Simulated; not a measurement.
Q: The lawrencium ion Lr3+, [Rn] 5f14. Calculated with a radial shooting solver on a logarithmic mesh with Libxc functionals: non-relativistic Kohn-Sham, exchange-only PBE, spin-polarised, spherical densities, point nucleus. Every spin shell is full or empty, so the densities are truly spherical. Functionals are evaluated on that one density, not self-consistently. Rank these orbital-free kinetic functionals by their error against the exact value of the orbitals, and give that value: Thomas-Fermi, von Weizsacker, TF + vW, TF + vW/9, TF + vW/5, LC94, APBEK, revAPBEK, Perdew 92, Thakkar, Pearson, LKT, PG1, DePristo-Kress, Ernzerhof.

A: Exact: 33555.0 hartree. From best to worst, with 100 (|E| - |E exact|)/|E exact| (equal figures are ties): LC94 +0.04, APBEK +0.06, revAPBEK +0.18, DePristo-Kress -0.19, Ernzerhof -0.45, Perdew 92 -0.62, TF + vW/9 -0.63, Pearson -0.76, Thakkar -0.84, TF + vW/5 +2.26, Thomas-Fermi -4.24, PG1 +11.26, LKT +14.48, TF + vW +28.26, von Weizsacker -67.50.

Run time: the calculation behind this took 0.32 s (wall time) on one thread (processor not recorded).
